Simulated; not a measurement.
Cost and result for the atomization energy of CH5Cl2FSSi2 (`C[Si@@H](Cl)S[Si@@H](F)Cl`) (12 atoms, 11 bonds).

```xyz
12

C     1.1624    1.0505   -1.1195
Si    0.1561   -0.4978   -1.2168
Cl    1.2173   -2.0410   -0.3613
S    -1.7574   -0.2983   -0.2652
Si   -1.1836   -0.4186    1.7612
F     0.0554    0.5391    2.0482
Cl   -2.7632    0.2256    2.8672
H     2.1069    0.9160   -1.6521
H     1.3756    1.3041   -0.0799
H     0.6140    1.8781   -1.5758
H    -0.1726   -0.8870   -2.6058
H    -0.8109   -1.7708    2.1996
```

Charge 0, multiplicity 1. The structure was optimised at the PBE0-D4/def2-TZVP level. It is one conformer, not always the lowest. Program: an electronic-structure code. All runs use 2 threads of an AMD EPYC 7R13 on a shared host and a share of an NVIDIA H100 80 GB. Times are those of one run each, without the atoms' runs, and a repeat can differ threefold. Electronic energies, without spin–orbit coupling; frozen cores. CCSD(T)/CBS adds CCSD(T) − MP2 in def2-TZVPP to the MP2 limit, and its time is that of the two runs behind it. T1 = 0.011. B3LYP takes the VWN-RPA correlation (the form of Gaussian; ORCA's B3LYP/G).

CCSD(T)/CBS is a level of theory with its own doubt, some kJ/mol a heavy atom from the limit and from the frozen cores, so smaller differences don't rank the functionals.

| level | functions | wall time | atomization (kJ/mol) | difference from CCSD(T)/CBS | per bond |
| --- | --- | --- | --- | --- | --- |
| PBE0-D4/def2-TZVPP | 342 | 2.1 s | 4314.1 | -18.3 | -1.7 |
| PBE-D4/def2-TZVPP (with forces) | 342 | 2.2 s | 4360.1 | 27.7 | 2.5 |
| r2SCAN-D4/def2-TZVPP (with forces) | 342 | 2.4 s | 4348.3 | 15.9 | 1.4 |
| B2PLYP/def2-TZVPP | 342 | 2.4 s | 4239.8 | -92.6 | -8.4 |
| B3LYP-D4/def2-TZVPP (with forces) | 342 | 2.5 s | 4281.7 | -50.7 | -4.6 |
| ωB97X-V/def2-TZVPP | 342 | 3.2 s | 4349.9 | 17.5 | 1.6 |
| ωB97M-V/def2-TZVPP (with forces) | 342 | 3.8 s | 4347.5 | 15.1 | 1.4 |
| MP2/def2-QZVPP | 614 | 4 s | 4383.1 | 50.7 | 4.6 |
| CCSD(T)/def2-TZVPP | 342 | 8.5 s | 4194.3 | -138.1 | -12.6 |
| CCSD(T)/CBS(def2) | – | 13 s | 4332.4 | 0.0 | 0.0 |

The D4 term adds +73.7 kJ/mol with B3LYP and +39.2 kJ/mol with PBE0; it sums over pairs of atoms, weighted by their polarisabilities, and B3LYP, whose exchange is more repulsive, gets the larger term. In def2-TZVPP, CCSD(T) changes the Hartree–Fock value by +954.9 kJ/mol (the triples alone add +69.0 kJ/mol) and MP2 changes it by +1061.6 kJ/mol; breaking electron pairs costs correlation energy, which Hartree–Fock lacks. From PBE to PBE0 (25 % exact exchange), in def2-TZVPP and without D4, the atomization energy moves by −40.0 kJ/mol: exact exchange takes away binding that semilocal exchange gives to molecules.
